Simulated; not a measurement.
## Nudged elastic band run: CH₇BClN

Input file:

```yaml
crystal:
  periodic: [false, false, false]
  atoms:
    - { symbol: B, position_ang: [0.08435, 0.208861, 0.232728] }
    - { symbol: Cl, position_ang: [0.217064, -0.722569, 1.858829] }
    - { symbol: C, position_ang: [1.365443, 0.032056, -0.703398] }
    - { symbol: H, position_ang: [1.446406, -1.011241, -1.027524] }
    - { symbol: H, position_ang: [1.306852, 0.63852, -1.61951] }
    - { symbol: H, position_ang: [2.310076, 0.277307, -0.196623] }
    - { symbol: H, position_ang: [-0.991667, 0.011942, -0.279635] }
    - { symbol: "N", position_ang: [0.030558, 1.769099, 0.741196] }
    - { symbol: H, position_ang: [0.899377, 2.015707, 1.216684] }
    - { symbol: H, position_ang: [-0.106933, 2.414326, -0.036927] }
    - { symbol: H, position_ang: [-0.730924, 1.893691, 1.407781] }
basis:
  gaussian: { orbitals: "6-31G*" }
hamiltonian:
  xc: pbe0
neb:
  order_check: false
  images: 5
  f_tol: 0.03
  max_iterations: 42
  final_atoms:
    - { symbol: B, position_ang: [0.13613992, 0.77164244, -0.52479589] }
    - { symbol: Cl, position_ang: [-0.36890482, -0.09010657, 3.1675562] }
    - { symbol: C, position_ang: [1.4688187, 0.05310893, -0.93416163] }
    - { symbol: H, position_ang: [1.37566788, -1.02985524, -0.77758367] }
    - { symbol: H, position_ang: [1.65124947, 0.17845864, -2.00960716] }
    - { symbol: H, position_ang: [2.36002515, 0.39615164, -0.39568078] }
    - { symbol: H, position_ang: [-0.9156332, 0.49865569, -1.03703683] }
    - { symbol: "N", position_ang: [0.09985088, 1.74294962, 0.50027082] }
    - { symbol: H, position_ang: [0.94392883, 2.14314138, 0.89050561] }
    - { symbol: H, position_ang: [-0.7204421, 2.30742324, 0.67458593] }
    - { symbol: H, position_ang: [-0.20009872, 0.55612924, 2.0395484] }
  initial_path:
    images:
      - { positions_ang: [[0.08435, 0.208861, 0.232728], [0.217064, -0.722569, 1.858829], [1.365443, 0.032056, -0.703398], [1.446406, -1.011241, -1.027524], [1.306852, 0.63852, -1.61951], [2.310076, 0.277307, -0.196623], [-0.991667, 0.011942, -0.279635], [0.030558, 1.769099, 0.741196], [0.899377, 2.015707, 1.216684], [-0.106933, 2.414326, -0.036927], [-0.730924, 1.893691, 1.407781]] }
      - { positions_ang: [[0.0474817, 0.14732821, 0.15064924], [0.13260001, -0.48584497, 1.97127422], [1.36425217, 0.0153942, -0.73826491], [1.51432944, -1.03199958, -1.01649012], [1.28797939, 0.59610348, -1.67209754], [2.25660117, 0.34455237, -0.19917365], [-1.01218108, 0.03308837, -0.39056659], [0.06170282, 1.76717319, 0.69393559], [0.7735025, 1.99478824, 1.33229466], [-0.13381591, 2.46625003, -0.02908907], [-0.46185021, 1.68086544, 1.49112917]] }
      - { positions_ang: [[0.0106134, 0.08579542, 0.06857047], [0.04813603, -0.24912094, 2.08371945], [1.36306133, -0.00126759, -0.77313183], [1.58225287, -1.05275816, -1.00545624], [1.26910678, 0.55368697, -1.72468509], [2.20312634, 0.41179774, -0.2017243], [-1.03269516, 0.05423473, -0.50149818], [0.09284764, 1.76524739, 0.64667519], [0.64762801, 1.97386948, 1.44790533], [-0.16069882, 2.51817406, -0.02125114], [-0.19277642, 1.46803988, 1.57447734]] }
      - { positions_ang: [[-0.0262549, 0.02426263, -0.01350829], [-0.03632796, -0.0123969, 2.19616467], [1.3618705, -0.01792939, -0.80799874], [1.65017631, -1.07351673, -0.99442236], [1.25023417, 0.51127045, -1.77727263], [2.14965151, 0.47904312, -0.20427495], [-1.05320924, 0.0753811, -0.61242977], [0.12399247, 1.76332158, 0.59941478], [0.52175351, 1.95295073, 1.56351599], [-0.18758173, 2.5700981, -0.01341322], [0.07629737, 1.25521433, 1.65782551]] }
      - { positions_ang: [[0.02787671, 0.27338923, -0.18393749], [-0.14718692, -0.03830012, 2.51996185], [1.3975199, 0.00575005, -0.85005304], [1.5586735, -1.0589629, -0.92214279], [1.38390593, 0.40033318, -1.85471747], [2.21977606, 0.45141263, -0.26807689], [-1.00735056, 0.21647263, -0.75396546], [0.11594527, 1.75653093, 0.56636679], [0.66247861, 2.01634761, 1.3391792], [-0.36520185, 2.48253981, 0.21591983], [-0.01583466, 1.02218596, 1.78506648]] }
      - { positions_ang: [[0.08200832, 0.52251584, -0.35436669], [-0.25804587, -0.06420335, 2.84375903], [1.4331693, 0.02942949, -0.89210734], [1.46717069, -1.04440907, -0.84986323], [1.5175777, 0.28939591, -1.93216232], [2.2899006, 0.42378213, -0.33187884], [-0.96149188, 0.35756416, -0.89550114], [0.10789808, 1.74974027, 0.5333188], [0.80320372, 2.07974449, 1.11484241], [-0.54282198, 2.39498152, 0.44525288], [-0.10796669, 0.7891576, 1.91230744]] }
      - { positions_ang: [[0.13613992, 0.77164244, -0.52479589], [-0.36890482, -0.09010657, 3.1675562], [1.4688187, 0.05310893, -0.93416163], [1.37566788, -1.02985524, -0.77758367], [1.65124947, 0.17845864, -2.00960716], [2.36002515, 0.39615164, -0.39568078], [-0.9156332, 0.49865569, -1.03703683], [0.09985088, 1.74294962, 0.50027082], [0.94392883, 2.14314138, 0.89050561], [-0.7204421, 2.30742324, 0.67458593], [-0.20009872, 0.55612924, 2.0395484]] }
```

Run as:

```bash
$ dft run input.yaml --threads 1 --pin off --max-ram 2048MiB --backend cpu --events-out ev --progress --plain --runs-dir out
```

Output, in part (warnings, iteration lines):

```
NEB end point (image 0): max|allowed force component| = 2.592e-2 eV/Å (the criterion of neb.relax_end_points is 1.000e-2)
NEB end point (image 6): max|allowed force component| = 8.523e-3 eV/Å (the criterion of neb.relax_end_points is 1.000e-2)
NEB iter   1: max|band force component| = 5.972e0 eV/Å  barrier→ = 6.7008 eV  barrier← = 5.9395 eV  Δτ_max = 0.2000 Å  (178 SCF iters)
NEB iter   2: max|band force component| = 3.190e0 eV/Å  barrier→ = 3.7436 eV  barrier← = 2.9823 eV  Δτ_max = 0.2000 Å  (137 SCF iters)
NEB iter   3: max|band force component| = 2.032e0 eV/Å  barrier→ = 2.3422 eV  barrier← = 1.5809 eV  Δτ_max = 0.2000 Å  (138 SCF iters)
NEB iter   4: max|band force component| = 1.131e0 eV/Å  barrier→ = 1.6467 eV  barrier← = 0.8855 eV  Δτ_max = 0.1743 Å  (132 SCF iters)
NEB iter   5: max|band force component| = 8.442e-1 eV/Å  barrier→ = 1.4691 eV  barrier← = 0.7078 eV  Δτ_max = 0.1963 Å  (127 SCF iters)
NEB iter   6: max|band force component| = 5.875e-1 eV/Å  barrier→ = 1.3160 eV  barrier← = 0.5548 eV  Δτ_max = 0.1970 Å  (133 SCF iters)
NEB iter   7: max|band force component| = 8.779e-1 eV/Å  barrier→ = 1.0545 eV  barrier← = 0.2933 eV  Δτ_max = 0.0967 Å  (133 SCF iters)
NEB iter   8: max|band force component| = 6.598e-1 eV/Å  barrier→ = 1.0454 eV  barrier← = 0.2842 eV  CI = image 4  Δτ_max = 0.1001 Å  (131 SCF iters)
NEB iter   9: max|band force component| = 7.973e-1 eV/Å  barrier→ = 1.0613 eV  barrier← = 0.3000 eV  CI = image 4  Δτ_max = 0.1994 Å  (134 SCF iters)
NEB iter  10: max|band force component| = 6.817e-1 eV/Å  barrier→ = 1.1519 eV  barrier← = 0.3907 eV  CI = image 4  Δτ_max = 0.0997 Å  (131 SCF iters)
NEB iter  11: max|band force component| = 6.335e-1 eV/Å  barrier→ = 1.2871 eV  barrier← = 0.5259 eV  CI = image 4  Δτ_max = 0.1001 Å  (128 SCF iters)
NEB iter  12: max|band force component| = 5.100e-1 eV/Å  barrier→ = 1.3372 eV  barrier← = 0.5760 eV  CI = image 4  Δτ_max = 0.0969 Å  (135 SCF iters)
NEB iter  13: max|band force component| = 4.953e-1 eV/Å  barrier→ = 1.3322 eV  barrier← = 0.5710 eV  CI = image 4  Δτ_max = 0.0484 Å  (131 SCF iters)
NEB iter  14: max|band force component| = 8.526e-2 eV/Å  barrier→ = 1.3215 eV  barrier← = 0.5602 eV  CI = image 4  Δτ_max = 0.0728 Å  (132 SCF iters)
NEB iter  15: max|band force component| = 1.034e-1 eV/Å  barrier→ = 1.3189 eV  barrier← = 0.5577 eV  CI = image 4  Δτ_max = 0.0365 Å  (131 SCF iters)
NEB iter  16: max|band force component| = 7.168e-2 eV/Å  barrier→ = 1.3173 eV  barrier← = 0.5560 eV  CI = image 4  Δτ_max = 0.0365 Å  (131 SCF iters)
NEB iter  17: max|band force component| = 6.241e-2 eV/Å  barrier→ = 1.3162 eV  barrier← = 0.5550 eV  CI = image 4  Δτ_max = 0.0365 Å  (127 SCF iters)
NEB iter  18: max|band force component| = 6.883e-2 eV/Å  barrier→ = 1.3155 eV  barrier← = 0.5543 eV  CI = image 4  Δτ_max = 0.0730 Å  (126 SCF iters)
NEB iter  19: max|band force component| = 7.888e-2 eV/Å  barrier→ = 1.3151 eV  barrier← = 0.5539 eV  CI = image 4  Δτ_max = 0.1449 Å  (132 SCF iters)
NEB iter  20: max|band force component| = 1.170e-1 eV/Å  barrier→ = 1.3150 eV  barrier← = 0.5538 eV  CI = image 4  Δτ_max = 0.0727 Å  (120 SCF iters)
NEB iter  21: max|band force component| = 1.973e-1 eV/Å  barrier→ = 1.3150 eV  barrier← = 0.5538 eV  CI = image 4  Δτ_max = 0.0365 Å  (122 SCF iters)
NEB iter  22: max|band force component| = 1.357e-1 eV/Å  barrier→ = 1.3150 eV  barrier← = 0.5538 eV  CI = image 4  Δτ_max = 0.0365 Å  (118 SCF iters)
NEB iter  23: max|band force component| = 1.041e-1 eV/Å  barrier→ = 1.3150 eV  barrier← = 0.5538 eV  CI = image 4  Δτ_max = 0.0731 Å  (118 SCF iters)
NEB iter  24: max|band force component| = 1.009e-1 eV/Å  barrier→ = 1.3150 eV  barrier← = 0.5538 eV  CI = image 4  Δτ_max = 0.0729 Å  (114 SCF iters)
NEB iter  25: max|band force component| = 1.415e-1 eV/Å  barrier→ = 1.3150 eV  barrier← = 0.5538 eV  CI = image 4  Δτ_max = 0.0727 Å  (108 SCF iters)
NEB iter  26: max|band force component| = 4.234e-1 eV/Å  barrier→ = 1.3150 eV  barrier← = 0.5538 eV  CI = image 4  Δτ_max = 0.0727 Å  (114 SCF iters)
NEB iter  27: max|band force component| = 6.489e-1 eV/Å  barrier→ = 1.3150 eV  barrier← = 0.5538 eV  CI = image 4  Δτ_max = 0.1367 Å  (113 SCF iters)
NEB iter  28: max|band force component| = 2.559e-1 eV/Å  barrier→ = 1.3150 eV  barrier← = 0.5538 eV  CI = image 4  Δτ_max = 0.2000 Å  (113 SCF iters)
NEB iter  29: max|band force component| = 1.734e-1 eV/Å  barrier→ = 1.3150 eV  barrier← = 0.5538 eV  CI = image 4  Δτ_max = 0.1982 Å  (111 SCF iters)
NEB iter  30: max|band force component| = 2.984e-1 eV/Å  barrier→ = 1.3150 eV  barrier← = 0.5538 eV  CI = image 4  Δτ_max = 0.2000 Å  (110 SCF iters)
NEB iter  31: max|band force component| = 1.458e-1 eV/Å  barrier→ = 1.3150 eV  barrier← = 0.5538 eV  CI = image 4  Δτ_max = 0.1979 Å  (108 SCF iters)
NEB iter  32: max|band force component| = 1.152e-1 eV/Å  barrier→ = 1.3150 eV  barrier← = 0.5538 eV  CI = image 4  Δτ_max = 0.1828 Å  (109 SCF iters)
NEB iter  33: max|band force component| = 1.270e-1 eV/Å  barrier→ = 1.3150 eV  barrier← = 0.5538 eV  CI = image 4  Δτ_max = 0.1976 Å  (108 SCF iters)
NEB iter  34: max|band force component| = 1.179e-1 eV/Å  barrier→ = 1.3150 eV  barrier← = 0.5538 eV  CI = image 4  Δτ_max = 0.1734 Å  (109 SCF iters)
NEB iter  35: max|band force component| = 1.493e-1 eV/Å  barrier→ = 1.3150 eV  barrier← = 0.5538 eV  CI = image 4  Δτ_max = 0.0868 Å  (108 SCF iters)
NEB iter  36: max|band force component| = 7.705e-1 eV/Å  barrier→ = 1.3150 eV  barrier← = 0.5538 eV  CI = image 4  Δτ_max = 0.0436 Å  (108 SCF iters)
NEB iter  37: max|band force component| = 5.926e-1 eV/Å  barrier→ = 1.3150 eV  barrier← = 0.5538 eV  CI = image 4  Δτ_max = 0.0868 Å  (105 SCF iters)
NEB iter  38: max|band force component| = 8.928e-1 eV/Å  barrier→ = 1.3150 eV  barrier← = 0.5538 eV  CI = image 4  Δτ_max = 0.1734 Å  (107 SCF iters)
NEB iter  39: max|band force component| = 1.306e0 eV/Å  barrier→ = 1.3150 eV  barrier← = 0.5538 eV  CI = image 4  Δτ_max = 0.1696 Å  (109 SCF iters)
NEB iter  40: max|band force component| = 8.259e-1 eV/Å  barrier→ = 1.3150 eV  barrier← = 0.5538 eV  CI = image 4  Δτ_max = 0.2000 Å  (108 SCF iters)
NEB iter  41: max|band force component| = 2.658e-1 eV/Å  barrier→ = 1.3150 eV  barrier← = 0.5538 eV  CI = image 4  Δτ_max = 0.1992 Å  (108 SCF iters)
NEB iter  42: max|band force component| = 3.294e-1 eV/Å  barrier→ = 1.3150 eV  barrier← = 0.5538 eV  CI = image 4  Δτ_max = 0.0997 Å  (108 SCF iters)
Error: NEB band did not converge after 42 iterations: max|band force component| = 3.29e-1 eV/Å (threshold 3.0e-2); raise `neb.max_iterations` in a new run, which can start from the last band evaluated (`neb.initial_path`, with `crystal.atoms` and `neb.final_atoms` set to its first and last images), …
```

The run ended unconverged. The band didn't meet its force threshold, so its energies are provisional: the largest band force was still 0.33 eV/Å, and over the last iterations the top stayed at 1.32 eV. The orbitals stay closed-shell, which can raise the energy where a bond breaks towards radicals; this wasn't checked here.

Final band (atoms are numbered from 1 in the order of the input):

| image | path coordinate (Å) | energy (kcal/mol) | B1–Cl2 (Å) | N8–H11 (Å) | Cl2–H11 (Å) |
| --- | --- | --- | --- | --- | --- |
| 0 | 0.00 | 0.0 | 1.88 | 1.02 | 2.82 |
| 1 | 0.96 | 1.6 | 1.88 | 1.02 | 2.61 |
| 2 | 1.91 | 2.3 | 1.88 | 1.02 | 2.62 |
| 3 | 2.81 | 6.1 | 1.96 | 1.02 | 2.16 |
| 4 | 3.72 | 30.3 | 2.75 | 1.23 | 1.63 |
| 5 | 4.51 | 18.8 | 3.37 | 1.89 | 1.32 |
| 6 | 5.30 | 17.6 | 3.83 | 1.97 | 1.31 |

Time of the run: 14 min on 1 thread of AMD EPYC 7R43 64-Core Processor (Zen 3) (shared host), peak memory 0.17 GiB.
